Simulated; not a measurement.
Reactions of `C[S][SnH]([Cl])[Cl]`.

Program: an electronic-structure code. Geometries: PBE0-D4/def2-TZVP. ΔE: electronic, gas phase. CBS: MP2 limit from def2 TZ/QZ plus the TZ coupled-cluster correction, frozen cores. This one scheme is used for every species, atoms too. Functionals use def2-TZVPP. Open shells (•) are unrestricted, without spin–orbit coupling. Spin–orbit coupling would lower the free atoms: a little for C, Cl, S; strongly for Sn. Elements past krypton have def2 core potentials. For Se, Sn outer-core shells are correlated without core-valence functions, so the limit isn't a true one: a few kJ/mol of doubt a bond, and 10 to 20 or more in all where bonds break to atoms. Scalar relativity is left out up to krypton. Each species was taken in one conformer, which may not be the lowest.

```tsv
reaction	PBE-D4 (kJ/mol)	ωB97X-V (kJ/mol)	CCSD(T)/CBS(def2) (kJ/mol)
`C[S][SnH]([Cl])[Cl]` + H₂Se → `[Cl][SnH]([Cl])[SeH]` + CH₃SH	-10	-11	-12
`C[S][SnH]([Cl])[Cl]` + CH₃OH → `C[O][SnH]([Cl])[S]C` + HCl	68	69	65
`C[S][SnH]([Cl])[Cl]` → `C[S][Sn][Cl]` + HCl	38	72	60
`C[S][SnH]([Cl])[Cl]` → C• + 2 Cl• + 4 H• + S• + Sn•	2836	2816	2814
`C[S][SnH]([Cl])[Cl]` → `[CH2]` (triplet) + `[SH][SnH]([Cl])[Cl]`	438	440	430
```

Largest T1 diagnostic: 0.015, for `C[S][Sn][Cl]`.

Wall-clock times of runs on species here: PBE0-D4/def2-TZVP relaxation (10 runs), 0.65 to 57 s each. They ran on 2 to 4 threads of AMD EPYC 7R13 or Intel Xeon 6975P-C (where recorded), plus one NVIDIA H100 GPU for 2 of the runs. Some shared hosts and GPUs; development build.
